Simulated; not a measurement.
C₂H₂₁N₅NiOS³⁺, that is [Ni(dmso-O)(NH3)5]2+ with one electron fewer. Charge 3, multiplicity 2. Geometry r2SCAN-D4/def2-SVP, that of the charge +2 triplet; atoms count from 1.

```xyz
31

Ni   -0.184   -0.793   -0.721
O     0.546    0.638    0.634
S    -0.201    1.635    1.578
C     0.396    3.268    1.101
C     0.636    1.480    3.167
H     0.002    4.010    1.812
H     1.497    3.262    1.105
H     0.005    3.485    0.097
H     1.719    1.594    3.011
H     0.399    0.489    3.576
H     0.249    2.256    3.845
N    -0.733   -2.281   -2.150
H    -1.403   -2.982   -1.817
H     0.062   -2.833   -2.488
H    -1.161   -1.904   -3.002
N    -0.608   -2.061    0.950
H    -0.397   -3.058    0.842
H    -1.558   -2.042    1.333
H    -0.008   -1.744    1.717
N     0.404    0.587   -2.241
H     1.018    1.255   -1.765
H    -0.315    1.161   -2.692
H     0.957    0.218   -3.020
N     1.854   -1.432   -0.618
H     2.427   -1.390   -1.467
H     2.057   -2.354   -0.221
H     2.276   -0.757    0.029
N    -2.188   -0.036   -0.664
H    -2.447    0.593   -1.431
H    -2.392    0.502    0.185
H    -2.909   -0.765   -0.686
```

Single mean-field runs in def2-TZVP are fitted with def2-universal-jkfit. The charge 3 doublet is spin-contaminated (final ⟨S²⟩ up to 1.30, 0.75 for a pure state).

Question: Estimate the Mulliken populations of the heavy atoms from the PBE0/def2-TZVP orbitals of the program.

Answer: 
```csv
atom,charge (e),spin (α − β),d electrons
Ni1,0.47,1.40,8.42
O2,-0.38,-0.36,–
S3,0.49,-0.10,–
C4,-0.36,-0.03,–
C5,-0.36,-0.04,–
N12,-0.53,-0.03,–
N16,-0.58,0.02,–
N20,-0.57,0.02,–
N24,-0.60,0.08,–
N28,-0.60,0.06,–
```
Mulliken values depend strongly on the basis.

Question: Where does the spin sit?

Answer: Summed by element: Ni 1.40, O -0.36, S -0.10, C -0.07, H -0.03, N 0.16, of 1 unpaired in all. Largest on single atoms: Ni1 1.40, O2 -0.36, S3 -0.10.

Question: And the Mayer bond orders between heavy atoms (over 0.3)?

Answer: Ni1–O2 0.39 (2.10 Å); Ni1–N12 0.55 (2.13 Å); Ni1–N16 0.49 (2.14 Å); Ni1–N20 0.50 (2.14 Å); Ni1–N24 0.50 (2.14 Å); Ni1–N28 0.48 (2.14 Å); O2–S3 1.33 (1.56 Å); S3–C4 0.97 (1.80 Å); S3–C5 0.97 (1.80 Å).
